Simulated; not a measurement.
Input:

Input:
```yaml
crystal:
  periodic: [false, false, false]
  atoms:
    - {symbol: Ge, position_ang: [0.00000000, 0.00000000, 0.00000000]}
    - {symbol: O, position_ang: [0.00000000, 0.00000000, 1.62404751]}
    - {symbol: O, position_ang: [-0.00000000, -0.00000000, -1.62404751]}
basis:
  gaussian:
    orbitals: def2-SVP
hamiltonian:
  xc: {name: PBE0}
```

Question: What final total energy does it print?

Answer: -2226.59029 Eh (PBE0/def2-SVP). The basis has 60 functions.
